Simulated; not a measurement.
Born–Oppenheimer molecular dynamics of AlH5O2S (9 atoms, charge 0, multiplicity 1). It starts from a rough guess of a transition structure, not a stationary point.

Computed with an electronic-structure code, UKS revPBE-D4/STO-3G.

| Property | Result |
| --- | --- |
| ensemble | NVE (velocity Verlet) |
| time step | 0.5 fs |
| steps asked | 150 |
| starting velocities drawn for | 1000 K |
| seed | 741459 |

Frames 0.5 fs apart, positions in Å, forces in eV/Å.

Velocities at 5.0 fs (Å/ps):

```
Al -1.94 5.40 -1.20
H 17.02 -56.93 19.42
O -0.21 -4.39 -0.68
O -2.20 -4.20 1.81
H 49.21 -27.73 -5.16
S -0.02 0.93 -0.54
H -10.50 24.35 31.90
H 32.25 -4.17 -30.95
H 2.75 26.52 16.32
```

```xyz
9
Properties=species:S:1:pos:R:3:forces:R:3 time_fs=5.0 energy_less_start_eV=0.200 T=780
Al -0.399 -0.068 0.422 0.32 -0.06 -3.04
H -0.200 1.323 -0.872 -1.06 -1.23 1.18
O -1.125 -1.315 -0.419 0.32 0.08 -0.12
O -0.478 0.496 1.923 -0.53 0.47 2.40
H 0.810 0.810 -0.891 -0.10 1.80 -0.21
S 2.052 0.121 -0.583 -1.07 -2.68 -1.59
H -1.742 -2.079 -0.760 0.91 1.50 1.31
H -0.292 0.975 2.825 0.10 -0.85 -2.03
H 1.620 -0.685 -1.747 1.11 0.97 2.10
9
Properties=species:S:1:pos:R:3:forces:R:3 time_fs=5.5 energy_less_start_eV=0.072 T=920
Al -0.400 -0.065 0.421 0.18 0.00 -3.20
H -0.192 1.293 -0.861 -1.25 -1.19 1.26
O -1.125 -1.317 -0.420 0.75 0.58 0.10
O -0.479 0.494 1.924 -0.63 0.20 1.95
H 0.835 0.799 -0.894 -0.28 1.93 -0.21
S 2.052 0.121 -0.583 -0.56 -2.70 -1.37
H -1.746 -2.065 -0.742 0.53 1.01 1.12
H -0.275 0.972 2.807 0.20 -0.59 -1.52
H 1.623 -0.671 -1.736 1.07 0.75 1.87
9
Properties=species:S:1:pos:R:3:forces:R:3 time_fs=6.0 energy_less_start_eV=-0.064 T=1069
Al -0.401 -0.062 0.420 0.06 0.06 -3.33
H -0.188 1.260 -0.847 -1.42 -1.13 1.32
O -1.125 -1.320 -0.420 1.32 1.22 0.36
O -0.480 0.492 1.925 -0.80 -0.19 1.31
H 0.859 0.791 -0.898 -0.48 2.04 -0.22
S 2.052 0.122 -0.584 -0.02 -2.62 -1.02
H -1.749 -2.049 -0.722 0.00 0.38 0.88
H -0.259 0.967 2.786 0.37 -0.22 -0.83
H 1.628 -0.654 -1.721 0.98 0.46 1.52
9
Properties=species:S:1:pos:R:3:forces:R:3 time_fs=6.5 energy_less_start_eV=-0.186 T=1203
Al -0.402 -0.059 0.419 -0.05 0.08 -3.39
H -0.187 1.225 -0.830 -1.57 -1.02 1.34
O -1.125 -1.321 -0.420 1.99 1.93 0.63
O -0.482 0.490 1.927 -1.04 -0.67 0.52
H 0.881 0.789 -0.901 -0.66 2.12 -0.23
S 2.052 0.122 -0.584 0.52 -2.44 -0.56
H -1.752 -2.031 -0.700 -0.64 -0.34 0.63
H -0.241 0.962 2.762 0.61 0.25 -0.01
H 1.636 -0.637 -1.702 0.84 0.09 1.05
9
Properties=species:S:1:pos:R:3:forces:R:3 time_fs=7.0 energy_less_start_eV=-0.282 T=1310
Al -0.403 -0.057 0.417 -0.15 0.04 -3.35
H -0.190 1.187 -0.809 -1.67 -0.84 1.29
O -1.125 -1.323 -0.421 2.66 2.59 0.83
O -0.483 0.488 1.928 -1.34 -1.17 -0.27
H 0.902 0.792 -0.906 -0.79 2.17 -0.23
S 2.052 0.121 -0.585 1.05 -2.13 0.04
H -1.756 -2.015 -0.676 -1.30 -1.04 0.43
H -0.222 0.958 2.739 0.91 0.74 0.82
H 1.645 -0.620 -1.681 0.64 -0.36 0.45
9
Properties=species:S:1:pos:R:3:forces:R:3 time_fs=7.5 energy_less_start_eV=-0.361 T=1398
Al -0.404 -0.054 0.415 -0.25 -0.06 -3.22
H -0.197 1.147 -0.785 -1.72 -0.58 1.15
O -1.124 -1.324 -0.421 3.20 3.04 0.91
O -0.485 0.485 1.930 -1.65 -1.61 -0.89
H 0.921 0.800 -0.911 -0.85 2.17 -0.24
S 2.052 0.121 -0.585 1.51 -1.68 0.74
H -1.764 -2.001 -0.651 -1.85 -1.57 0.32
H -0.201 0.955 2.717 1.22 1.17 1.49
H 1.656 -0.603 -1.658 0.39 -0.88 -0.26
9
Properties=species:S:1:pos:R:3:forces:R:3 time_fs=8.0 energy_less_start_eV=-0.446 T=1493
Al -0.405 -0.051 0.413 -0.32 -0.22 -2.97
H -0.208 1.106 -0.759 -1.72 -0.25 0.92
O -1.122 -1.325 -0.421 3.44 3.15 0.81
O -0.487 0.483 1.931 -1.89 -1.87 -1.15
H 0.939 0.813 -0.916 -0.80 2.09 -0.23
S 2.052 0.120 -0.586 1.87 -1.10 1.50
H -1.776 -1.990 -0.626 -2.13 -1.79 0.36
H -0.177 0.955 2.699 1.45 1.42 1.82
H 1.669 -0.588 -1.637 0.10 -1.43 -1.06
9
Properties=species:S:1:pos:R:3:forces:R:3 time_fs=8.5 energy_less_start_eV=-0.555 T=1613
Al -0.406 -0.049 0.410 -0.39 -0.47 -2.60
H -0.223 1.064 -0.731 -1.66 0.18 0.58
O -1.120 -1.325 -0.420 3.30 2.83 0.55
O -0.489 0.480 1.933 -1.99 -1.85 -0.95
H 0.954 0.832 -0.922 -0.66 1.92 -0.21
S 2.052 0.120 -0.586 2.10 -0.43 2.24
H -1.792 -1.984 -0.599 -2.04 -1.63 0.52
H -0.149 0.959 2.685 1.54 1.41 1.71
H 1.681 -0.577 -1.617 -0.20 -1.95 -1.84
9
Properties=species:S:1:pos:R:3:forces:R:3 time_fs=9.0 energy_less_start_eV=-0.682 T=1751
Al -0.407 -0.046 0.408 -0.44 -0.81 -2.08
H -0.242 1.022 -0.701 -1.54 0.72 0.09
O -1.118 -1.325 -0.420 2.78 2.13 0.19
O -0.492 0.477 1.934 -1.89 -1.57 -0.31
H 0.968 0.855 -0.929 -0.42 1.67 -0.18
S 2.053 0.119 -0.586 2.15 0.23 2.83
H -1.815 -1.982 -0.572 -1.60 -1.15 0.76
H -0.118 0.965 2.676 1.42 1.15 1.21
H 1.693 -0.571 -1.603 -0.46 -2.37 -2.50
9
Properties=species:S:1:pos:R:3:forces:R:3 time_fs=9.5 energy_less_start_eV=-0.801 T=1880
Al -0.408 -0.043 0.405 -0.47 -1.26 -1.42
H -0.265 0.983 -0.670 -1.36 1.38 -0.55
O -1.115 -1.325 -0.420 1.98 1.21 -0.19
O -0.495 0.473 1.935 -1.61 -1.10 0.60
H 0.980 0.881 -0.936 -0.13 1.36 -0.14
S 2.053 0.119 -0.586 2.02 0.79 3.16
H -1.840 -1.983 -0.542 -0.90 -0.47 0.98
H -0.083 0.975 2.669 1.12 0.69 0.45
H 1.703 -0.570 -1.594 -0.64 -2.60 -2.90
9
Properties=species:S:1:pos:R:3:forces:R:3 time_fs=10.0 energy_less_start_eV=-0.884 T=1971
Al -0.409 -0.041 0.402 -0.46 -1.81 -0.61
H -0.291 0.946 -0.642 -1.16 2.16 -1.32
O -1.112 -1.324 -0.419 1.06 0.23 -0.52
O -0.498 0.470 1.936 -1.22 -0.54 1.59
H 0.993 0.911 -0.943 0.20 0.99 -0.10
S 2.054 0.118 -0.586 1.70 1.15 3.14
H -1.868 -1.985 -0.510 -0.11 0.23 1.15
H -0.046 0.986 2.663 0.69 0.16 -0.37
H 1.713 -0.575 -1.592 -0.70 -2.57 -2.95
9
Properties=species:S:1:pos:R:3:forces:R:3 time_fs=10.5 energy_less_start_eV=-0.920 T=2011
Al -0.410 -0.039 0.399 -0.40 -2.39 0.27
H -0.320 0.915 -0.616 -0.96 2.99 -2.18
O -1.109 -1.324 -0.419 0.15 -0.70 -0.76
O -0.501 0.466 1.938 -0.77 0.00 2.50
H 1.006 0.944 -0.951 0.52 0.60 -0.06
S 2.055 0.118 -0.586 1.24 1.28 2.77
H -1.896 -1.986 -0.475 0.67 0.85 1.22
H -0.007 0.998 2.657 0.22 -0.35 -1.10
H 1.720 -0.587 -1.597 -0.65 -2.28 -2.64
```

Of the whole run (75 fs, mean temperature of the second half 2477 K): The conserved energy stayed within 1.6 meV per atom of its start (net change -0.77 meV per atom), so the integration is sound. The system heated up, since it started high on the potential surface and ran downhill. A run of 0.075 ps of so small a system gives no equilibrium averages. The orbitals stay closed-shell, which can raise the energy where a bond breaks towards radicals; this wasn't checked here. Limits of this set-up: minimal basis.

Run time: 4.8 min on 1 thread of Arm Neoverse V2, with other jobs on the host, peak memory 0.11 GiB.
